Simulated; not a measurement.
Consider the cleavage of the B–B bond: `CBBO` + H₂Te → `OB[TeH]` + `BC`.

Computed with an electronic-structure code on PBE0-D4/def2-TZVP structures; ΔE is electronic, products minus reactants. CCSD(T)/CBS adds triple-zeta CCSD(T) − MP2 to the extrapolated MP2 energy (def2 sets, frozen cores). This one scheme is used for every species. Functionals use def2-TZVPP. B3LYP here is the variant with VWN-RPA as its local correlation; programs differ in this. HSE06 is defined as in plane-wave codes. Elements past krypton have def2 core potentials. For Te outer-core shells are correlated without core-valence functions, which leaves a few kJ/mol of doubt a bond. Each species was taken in one conformer, which may not be the lowest.

`CBBO`:

```xyz
10

C     0.467    0.165    1.407
B     0.639   -0.013   -0.134
B    -0.549    0.319   -1.275
O    -1.506   -0.512   -1.767
H     1.362    0.540    1.910
H    -0.406    0.731    1.735
H     0.342   -0.864    1.786
H     1.718   -0.398   -0.513
H    -0.588    1.434   -1.744
H    -1.479   -1.401   -1.404
```

H₂Te:

Z-matrix (Å, degrees):
```
Te
H 1 1.656
H 1 1.656 2 90.4
```

`OB[TeH]`:

Cartesian coordinates in Å:
```
O -1.114 -1.122 0.315
B -0.172 -0.164 0.414
Te 0.779 0.754 -1.307
H -1.357 -1.391 -0.575
H 0.153 0.195 1.504
H 1.712 1.727 -0.350
```

`BC`:

```xyz
7

B     0.557   -0.678   -0.052
C    -0.441    0.494    0.114
H     1.719   -0.540    0.207
H     0.202   -1.729   -0.507
H    -0.162    1.240    0.860
H    -0.390    1.012   -0.861
H    -1.485    0.202    0.239
```

```json
{"level": "r2SCAN-D4", "ΔE (kJ/mol)": "-78.2", "difference from CCSD(T)/CBS": "2.4"}
{"level": "B3LYP-D4", "ΔE (kJ/mol)": "-73.7", "difference from CCSD(T)/CBS": "6.9"}
{"level": "HSE06-D4", "ΔE (kJ/mol)": "-75.1", "difference from CCSD(T)/CBS": "5.5"}
{"level": "BHLYP-D4", "ΔE (kJ/mol)": "-76.2", "difference from CCSD(T)/CBS": "4.4"}
{"level": "B3LYP", "ΔE (kJ/mol)": "-71.8", "difference from CCSD(T)/CBS": "8.8"}
{"level": "r2SCANh", "ΔE (kJ/mol)": "-78.7", "difference from CCSD(T)/CBS": "1.9"}
{"level": "r2SCAN0", "ΔE (kJ/mol)": "-79.2", "difference from CCSD(T)/CBS": "1.4"}
{"level": "CAM-B3LYP", "ΔE (kJ/mol)": "-69.5", "difference from CCSD(T)/CBS": "11.1"}
{"level": "MP2/def2-QZVPP", "ΔE (kJ/mol)": "-91.4", "difference from CCSD(T)/CBS": "-10.8"}
{"level": "HF/CBS(def2)", "ΔE (kJ/mol)": "-75.7", "difference from CCSD(T)/CBS": "4.9"}
{"level": "CCSD(T)/CBS", "ΔE (kJ/mol)": "-80.6", "difference from CCSD(T)/CBS": "0"}
```

Largest T1 diagnostic among the species: 0.013.

Leaving LDA and LC-ωPBE aside and taking each functional with its dispersion term where it has one, the values, not all of them listed here, spread over 15.3 kJ/mol, from PBE-QIDH to B97M-V. From BLYP to BHLYP (50 % exact exchange), in def2-TZVPP and without D4, ΔE moves by −3.2 kJ/mol. At CCSD(T), def2-SVP lies +6.7 kJ/mol from the extrapolated value and def2-TZVPP +2.4 kJ/mol.

CCSD(T)/CBS has its own doubt, a few kJ/mol and more with outer-core shells, so smaller differences from it don't rank the levels.

Wall times of runs on species here (3 to 10 atoms): HSE06-D4/def2-TZVPP single point, 0.35 s on 2 threads; CCSD(T)/def2-SVP single point (4 runs), 0.25 to 8 s each on 2 threads; r2SCAN-D4/def2-TZVPP single point (4 runs), 0.6 to 12 s each on 2 threads; CCSD(T)/def2-QZVPP single point (2 runs), 3 to 6.5 s each on 2 threads, plus one NVIDIA H100 GPU for one of the runs; MP2/def2-QZVPP single point (2 runs), 20 to 33 s each on 2 threads; PBE0-D4/def2-TZVP vibrational analysis (4 runs), 1.5 s to 1.7 min each on 2 threads. They ran on Arm Neoverse V2 or Intel Xeon at 2.5 GHz (where recorded). Some hosts and some GPUs were shared, so the times are rough. The program was a development build.
